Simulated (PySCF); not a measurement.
## NMR data sheet: C$_{7}$H$_{15}$NSi

- Formula: C7H15NSi
- SMILES: C#C[C@@](C)([SiH2]C)N(C)C
- InChI: InChI=1S/C7H15NSi/c1-6-7(2,9-5)8(3)4/h1H,9H2,2-5H3/t7-/m1/s1
- Point group of the computed structure: C1
- Degrees of unsaturation: 2
- Carbon signals: 6
- Proton signals: 6

Atoms are numbered as in `[CH:1]#[C:2][C@@:3]([CH3:4])([SiH2:5][CH3:6])[N:7]([CH3:8])[CH3:9]` (H(Xn): hydrogen on atom n). Ha(Si5) is pro-R; Hb(Si5) is pro-S.

No solvent, rapidly exchanging positions averaged, single conformer, non-relativistic. Coordinates at the GFN2-xTB level; shielding tensors at PBE0/pcSseg-1 (GIAO); PySCF.

Scale: 1H (σ = 31.72 ppm), 13C (σ = 186.93 ppm), 29Si (σ = 349.16 ppm) vs TMS; NH3 for 15N (σ = 267.73 ppm) (reference shieldings calculated alike).

| carbon | δC, type | δH (multiplicity) | HMBC from (2–3 bonds) | span of the C tensor (ppm) |
| --- | --- | --- | --- | --- |
| C1 | 81.8, CH | 1.96 (s) | – | 207 |
| C2 | 87.5, C | – | Hb(Si5), Ha(Si5), H(C1), H(C4) | 305 |
| C3 | 45.6, C | – | Hb(Si5), Ha(Si5), H(C8)/H(C9), H(C1), H(C4), H(C6) | 52 |
| C4 | 26.9, CH3 | 1.49 (s) | Hb(Si5), Ha(Si5) | 38 |
| C6 | -10.2, CH3 | 0.21 (m) | Hb(Si5), Ha(Si5) | 10 |
| C8/C9 | 42.4, CH3 | 2.34 (s) | H(C8)/H(C9) | 61 |

Other nuclei:
| atoms | nucleus | environment | δ (ppm) | σ (ppm) |
| --- | --- | --- | --- | --- |
| Hb(Si5) | 1H | hydrogen on a silicon bonded to 2 C | 4.50 | 27.22 |
| Ha(Si5) | 1H | hydrogen on a silicon bonded to 2 C | 4.06 | 27.66 |
| Si5 | 29Si | silicon bonded to 2 C, 2 H | -24.0 | 373.2 |
| N7 | 15N | amine nitrogen | 44.6 | 223.1 |

1. Carbon types of the structure: 2 × C, 1 × CH, 4 × CH3, leaving 2 H on heteroatoms.
2. δC 87.5: alkyne carbon; sp carbons lie upfield of alkene carbons because the cylindrical π system leaves one tensor component strongly shielded.
3. δC 81.8: terminal alkyne carbon; sp carbons lie upfield of alkene carbons because the cylindrical π system leaves one tensor component strongly shielded.
4. δC 45.6: propargylic fully substituted sp3 carbon bonded to N and Si; the inductive effect lowers its shielding.
5. δC 26.9: methyl carbon; saturated and bonded to C and H only.
6. δH 1.96: hydrogen on a terminal alkyne carbon; it lies on the axis of the triple bond, in its shielding cone.

Shifts are as computed. Against solution values, carbons near 30 ppm lie about +3 ppm off and those near 130 ppm about +5 ppm. Of 1211 compounds with measured shifts, 218 miss one by over three times the rms of a fit or turn the order of signals round; such compounds aren't used in these exercises. Experimental scales use liquid or dissolved standards, which lie at an offset from isolated NH3 (liquid NH3: subtract about 20 ppm). Multiplicities follow the n + 1 count of equivalent neighbours, as no J values were calculated; m marks all less simple cases, F and P coupling included.

The PBE0/pcSseg-1 NMR shielding run behind this (24 atoms in its input) needed 2.1 min of wall time on one thread of Arm Neoverse N1, with a peak memory of 1.1 GiB. The host was shared with other jobs.
